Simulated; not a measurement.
Results of a calculation; reference values are marked as such.
Question: Rn V, 82 electrons, occupied as [Hg] 6p2 (the NIST ground configuration). Code: a radial shooting solver on a logarithmic mesh with Libxc functionals. Model: scalar-relativistic Kohn-Sham, PBE, spin-polarised, spherical densities, finite nucleus; open shells are filled with parallel spins first (spin-orbit coupling, left out, can overturn this in heavy ions); Fermi nuclear charge, rms radius 5.6915 fm. Some entries of the table are withheld. Estimate them.

orbital  occ.  eigenvalue (hartree)  r(max) (bohr)  <r> (bohr)
1s up       1             -3623.348       0.009128     0.01504
1s down     1             -3623.345       0.009128     0.01504
2s up       1             -661.1976        0.05343     0.06326
2s down     1             -661.1967        0.05343     0.06326
2p up       3             -561.1654        0.04490     0.05800
2p down     3             -561.1638        0.04490     0.05800
3s up       1             -163.3868         0.1508      0.1632
3s down     1             -163.3855         0.1508      0.1632
3p up       3             -135.0849         0.1519      0.1660
3p down     3             -135.0835         0.1519      0.1660
3d up       5             -107.9025         0.1239      0.1506
3d down     5             -107.9011         0.1239      0.1506
4s up       1             -40.17836         0.3375      0.3567
4s down     1             -40.17614         0.3375      0.3567
4p up       3             -30.90684         0.3577      0.3816
4p down     3             -30.90448         0.3577      0.3816
4d up       5             -20.70063         0.3621      0.3987
4d down     5             -20.69799         0.3621      0.3987
4f up       7              -9.57721         0.3207      0.4070
4f down     7              -9.57428         0.3207      0.4070
5s up       1              -9.00648         0.7196      0.7686
5s down     1              -9.00003         0.7197      0.7686
5p up       3              -6.29712         0.8003      0.8696
5p down     3              -6.29036         0.8005      0.8689
5d up       5              -3.29161         0.9334       1.068
5d down     5              -3.27710         0.9326       1.062
6s up       1                   (1)            (2)       1.747
6s down     1                   (3)            (4)       1.738
6p up       2              -1.67504          1.907         (5)
6p down     0              -1.60385          1.898         (6)

Answer: 
(1) 6s up eigenvalue (hartree): -2.30201
(2) 6s up r(max) (bohr): 1.608
(3) 6s down eigenvalue (hartree): -2.23876
(4) 6s down r(max) (bohr): 1.595
(5) 6p up <r> (bohr): 2.084
(6) 6p down <r> (bohr): 2.089

Timing: the calculation behind this took 0.39 s on one thread (processor not recorded).
